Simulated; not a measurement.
Consider the ligand exchange at the Sn–S bond: `C[S][Sn][NH2]` + `[SiH3]N[SiH3]` → `[NH2][Sn][N]([SiH3])[SiH3]` + CH₃SH.

Calculated with an electronic-structure code (gas phase, PBE0-D4/def2-TZVP geometries, no zero-point term in ΔE). CCSD(T)/CBS adds triple-zeta CCSD(T) − MP2 to the extrapolated MP2 energy (def2 sets, frozen cores). This one scheme is used for every species. DFT in def2-TZVPP. def2 core potentials past Kr. For Sn outer-core shells are correlated without core-valence functions, which leaves a few kJ/mol of doubt a bond. One conformer a species, not always the lowest.

```
                     species  PBE0 energy (Eh)
             `C[S][Sn][NH2]`        -708.21751
             `[SiH3]N[SiH3]`        -637.70583
`[NH2][Sn][N]([SiH3])[SiH3]`        -907.36769
                       CH₃SH        -438.53753
```

**Question.** Work out ΔE.

**Answer.** ΔE = (-907.36769) + (-438.53753) − (-708.21751) − (-637.70583) = 0.01812 Eh = +47.6 kJ/mol. CCSD(T)/CBS gives +33.2 kJ/mol.

Largest T1 diagnostic among the species: 0.016.

The D4 term adds −8.9 kJ/mol with B3LYP and −4.9 kJ/mol with PBE0; it sums over pairs of atoms, weighted by their polarisabilities, and B3LYP, whose exchange is more repulsive, gets the larger term. In def2-TZVPP, CCSD(T) changes the Hartree–Fock value by −18.1 kJ/mol (the triples alone add −1.9 kJ/mol) and MP2 changes it by −18.1 kJ/mol.

B3LYP here is the variant with VWN-RPA as its local correlation; programs differ in this.

Wall-clock times of runs on species here (6 to 13 atoms): PBE0-D4/def2-TZVPP single point (4 runs), 0.35 to 7.5 s each on 2 to 4 threads, plus one NVIDIA H100 GPU for one of the runs; PBE0-D4/def2-TZVP vibrational analysis (3 runs), 7.5 s to 2.8 min each on 2 to 4 threads. They ran on various AMD EPYC, Arm Neoverse and Intel Xeon processors (where recorded). Some hosts and some GPUs were shared, so the times are rough. The program was a development build.
